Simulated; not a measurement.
Species: the lawrencium ion Lr3+. Configuration: [Rn] 5f13 6d1 (not the ground configuration). All-electron calculation, Dirac Kohn-Sham, PBE, spin-unpolarised, spherical densities, point nucleus; open shells are shared between the two j in proportion to 2j + 1. Program: a radial shooting solver on a logarithmic mesh with Libxc functionals.

Spin-orbit splittings of the eigenvalues, e(l+1/2) - e(l-1/2), with zeta = 2 splitting/(2l+1) and mean radii in bohr:

shell  occ.  splitting (eV)  zeta (eV)  <r> j=l-1/2  <r> j=l+1/2
2p        6            6846       4564      0.03730      0.04918
3p        6            1624       1083       0.1149       0.1361
3d       10           303.4      121.4       0.1165       0.1225
4p        6           446.7      297.8       0.2619       0.3018
4d       10           77.58      31.03       0.2947       0.3059
4f       14           21.93      6.265       0.2873       0.2926
5p        6           118.8      79.18       0.5496       0.6324
5d       10           17.39      6.954       0.6854       0.7129
5f       13           2.779     0.7939       0.9461       0.9743
6p        6           19.65      13.10        1.278        1.531
6d        1           1.390     0.5561        2.120        2.227

Run time: the calculation behind this took 0.36 s of wall time on one thread (processor not recorded).
